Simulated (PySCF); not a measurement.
Static response to an electric field

Compound: 2,3-difluoropyridine, C5H3F2N.
Atom-mapped SMILES: `[F:1][c:2]1[cH:3][cH:4][cH:5][n:6][c:7]1[F:8]` (hydrogens: H9 on C3; H10 on C4; H11 on C5)

Geometry (PBE0-D3(BJ)/def2-SVP, Å), atoms numbered from 1 in this order:
```
atom  x, y, z in Å
F1     1.9618    1.5342   -0.5940
C2     0.9843    0.7021   -0.2694
C3    -0.3361    1.1127   -0.2501
C4    -1.3164    0.1820    0.1028
C5    -0.9170   -1.1116    0.4180
N6     0.3603   -1.4968    0.3956
C7     1.2725   -0.6283    0.0653
F8     2.5327   -1.0239    0.0464
H9    -0.5765    2.1460   -0.5089
H10   -2.3703    0.4633    0.1308
H11   -1.6512   -1.8727    0.7002
```

Level: CAM-B3LYP/def2-SVPD (PySCF), static field, nuclei fixed, core orbitals frozen in the response. The polarisability tensor in these axes (au):

```
x   78.38  0.56 -4.17
y    0.56 69.25 -8.53
z   -4.17 -8.53 41.07
```

Task: Diagonalise the tensor; give its mean and Δα, where Δα² is half the sum of the squared differences of the eigenvalues.

Result: Principal values 38.32, 71.26 and 79.12 au; mean 62.90 au = 9.32 Å³ = 10.37 × 10⁻⁴⁰ C²·m²/J; Δα = 37.50 au (60 % of the mean).

Task: What is the dipole moment, and where does it point?

Result: (-3.16, 1.65, -0.14) D, 3.56 D in size, pointing from the negative to the positive side. Measured along this direction, the outermost atoms are F8 at the negative end and H10 at the positive end.

Task: Traceless (Buckingham) quadrupole moment about the centre of nuclear charge: eigenvalues?

Result: -2.71, -0.93, 3.64 D·Å. The values depend on the origin, since the dipole doesn't vanish. The electronic extent ⟨r²⟩ about the same centre is 786 bohr², a root-mean-square distance of 1.95 Å for the 58 electrons.

Task: Refractivity n − 1 of an ideal gas of it at 500 K and 1 atm, from the electronic α?

Result: N = p/kT = 1.4678 × 10¹⁹ cm⁻³, so n − 1 = 2π × N × 9.32 × 10⁻²⁴ cm³ = 860 × 10⁻⁶ at long wavelengths, for an ideal gas.

Task: What depolarisation ratio follows for Rayleigh scattering of linearly polarised light, taking the static tensor?

Result: ρ = 3Δα²/(45ᾱ² + 4Δα²) = 4218.2/(178036 + 5624.2) = 0.023.

Task: Find the Langevin capture rate constant for NH4+ (18.034 u) meeting this molecule (115.023 u), k = 2.342 × 10⁻⁹ cm³/s × √(α in Å³ / reduced mass in u).

Result: The reduced mass is 15.59 u, so k = 1.81 × 10⁻⁹ cm³/s. The formula leaves out the permanent dipole, which adds to the capture rate.

Task: In TDDFT the mean static polarisability is Σ f/ω² over all singlet excitations (ω in hartree). How much of it do the 10 lowest give? Their energies (eV) and oscillator strengths: 5.42, 0.0724; 5.62, 0.0035; 6.18, 0.0000; 6.39, 0.0433; 7.29, 0.0003; 7.43, 0.4568; 7.52, 0.0175; 7.58, 0.4157; 8.35, 0.0140; 8.40, 0.0593.

Result: They add up to 15.18 au, 24.1 % of the 62.90 au; the largest single term is 6.13 au, from the state at 7.43 eV. Terms in order: 1.82, 0.08, 0.00, 0.79, 0.00, 6.13, 0.23, 5.35, 0.15, 0.62 au. Higher excitations give the rest. The strengths listed sum to 1.083.

Geometry: PBE0-D3(BJ)/def2-SVP; no solvent, vibrations or thermal averaging.

Cost: the TDDFT CAM-B3LYP/def2-SVPD run behind this (11 atoms in its input) needed 1.9 min of wall time on one thread (processor not recorded).
